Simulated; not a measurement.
Calculated with an electronic-structure code (gas phase, PBE0-D4/def2-TZVP geometries, no zero-point term in ΔE). CCSD(T)/CBS adds triple-zeta CCSD(T) − MP2 to the extrapolated MP2 energy (def2 sets, frozen cores). Each species was taken in one conformer, which may not be the lowest.

Consider the isomerisation: `O[SiH](F)C[SiH3]` → `C[SiH](F)[SiH2]O`.

```
           species  SCS-MP2/def2-TZVPP energy (Eh)
`O[SiH](F)C[SiH3]`                      -795.28580
`C[SiH](F)[SiH2]O`                      -795.26463
```

Q: Work out ΔE.

A: ΔE = (-795.26463) − (-795.28580) = 0.02117 Eh = +0.58 eV. CCSD(T)/CBS gives +0.52 eV.

Largest T1 diagnostic among the species: 0.012.

From PBE to PBE0 (25 % exact exchange), in def2-TZVPP and without D4, ΔE moves by +0.07 eV.

Wall time of a run on species here: PBE0-D4/def2-TZVP vibrational analysis, 11 min. It ran on 4 threads (processor not recorded). Development build of the program.
